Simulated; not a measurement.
Saddle point of C3H10Si, closed shell (C₃H₁₀Si (CCC[SiH3]) → C₃H₆ (C=CC) + SiH₄; bonds formed: Si1–H5; bonds broken: Si1–C2, C3–H5), PBE0-D4/def2-TZVP structure:

```xyz
14
angstrom
Si 0.9068 0.9770 0.9578
C -0.0041 -0.9393 0.8170
C -0.7949 -0.2501 -0.1179
C -0.5731 -0.4355 -1.5785
H -0.2263 1.3501 -0.0900
H -0.1177 1.2088 2.0357
H 1.7106 0.4877 -0.2274
H 2.0292 1.7632 1.6096
H -0.4147 -1.1679 1.7915
H 0.7367 -1.6361 0.4417
H -1.7531 0.1389 0.2123
H 0.4972 -0.3371 -1.7962
H -1.1269 0.2858 -2.1796
H -0.8697 -1.4456 -1.8760
```

Energies are electronic, without zero-point energy. Barriers and step energies count from the start structure reached by relaxing down the imaginary mode; all methods use the PBE0-D4 structures, on which another method's saddle can fall below an end. Program: an electronic-structure code. Basis: def2-TZVPP, with def2-QZVPP for the basis limit. Cores are frozen in the correlated methods. B3LYP uses VWN-RPA correlation. Extrapolation: Hartree–Fock as exp(−7.88 √X), correlation as X^−2.97.

```csv
method,barrier (kcal/mol),step energy (kcal/mol)
SPW92,65.40,34.62
PBE-D4,68.60,28.22
BLYP-D4,71.69,22.56
r2SCAN-D4,72.53,28.76
B97M-V,72.88,27.40
PBE0-D4,74.86,30.81
B3LYP-D4,76.65,25.10
r2SCAN0-D4,76.90,30.71
BHLYP-D4,83.80,27.34
CAM-B3LYP-D4,80.40,27.11
wB97X-V,80.47,29.69
wB97M-V,77.47,28.18
B2PLYP,?,25.86
PBE-QIDH,?,32.07
RPA on PBE,?,25.84
HF,94.98,22.67
MP2,79.59,29.42
CCSD,82.54,27.15
CCSD(T),78.97,27.00
```

Q: Fill in the withheld barriers. (An estimate is asked for; the value comes from the calculation.)

A: By the calculation: B2PLYP 78.57; PBE-QIDH 79.39; RPA on PBE 78.17 kcal/mol. Each is the energy of the saddle less that of the start structure, by the same method.

For comparison, the barrier by CCSD(T) at an estimated basis limit (MP2 extrapolated from triple and quadruple zeta, plus CCSD(T) − MP2 in triple zeta) is 78.75 kcal/mol.

T1 diagnostic: at most 0.018.

For scale, one of the runs: CCSD(T)/def2-TZVPP, 275 basis functions, launched by `dft run in.yaml --threads 4 --pin off --events-out ev --progress --plain --max-ram 9574MiB`. The run took 100 s on 4 CPU threads of an Intel Xeon Platinum 8259CL (shared host), with 7.5 GiB of host memory at its peak.
